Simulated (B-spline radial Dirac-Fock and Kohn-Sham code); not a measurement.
**Core and valence levels of Db⁸⁸⁺**

System: Db⁸⁸⁺, 1s2 2s2 2p6 3s2 3p5 (predicted ground configuration); nuclear rms radius 5.9599 fm (A = 268).

Method: multi-electron Dirac-Fock with separately optimised hole states, Breit and Lamb-shift corrections added in first order. Computed with a B-spline atomic structure program. Correlation and solid-state effects are left out. Energies are counted from the vacuum level. Subshells whose hole state is unreliable or did not converge are left out.

All terms are in eV, carry their sign (relaxation lowers the binding energy) and add up to the binding energy; ⟨r⟩ is the mean radius of the orbital in the initial state.

| subshell | −ε (Koopmans) | relaxation | Gaunt | retardation | QED | binding energy | ⟨r⟩ (bohr) |
| --- | --- | --- | --- | --- | --- | --- | --- |
| K (1s) | 170812.8 | -46.46 | -848.80 | 81.35 | -415.45 | 169583.4 | 0.011 |
| L1 (2s) | 40607.5 | -9.69 | -109.83 | 8.74 | -77.04 | 40419.6 | 0.045 |
| L2 (2p1/2) | 39682.2 | -13.90 | -177.05 | 11.24 | -12.69 | 39489.8 | 0.036 |
| M1 (3s) | 15967.9 | -1.16 | -28.22 | 3.07 | -20.07 | 15921.5 | 0.113 |
| M2,3 (3p) | 14216.9 | -1.18 | -31.83 | 6.25 | -4.25 | 14185.9 | 0.123 |

For the deepest level, K (1s), the Breit terms make up -0.453 % of the binding energy, QED -0.245 % and orbital relaxation -0.027 %.

Going to the tabulated ground configuration of the next ion removes an electron from M2,3 (3p), computed at 14185.9 eV. NIST lists 13500 ± 300 eV as the ionisation energy of this species (theoretical), -685.92 eV from the computed value. Where a p, d or f shell is open in either ion the computed value averages over both j values and all terms, while the table refers to the lowest levels; that difference holds spin-orbit splitting (largest in heavy or highly charged ions), term energies where several electrons share open shells, and correlation, and it can reach 10 % or more.
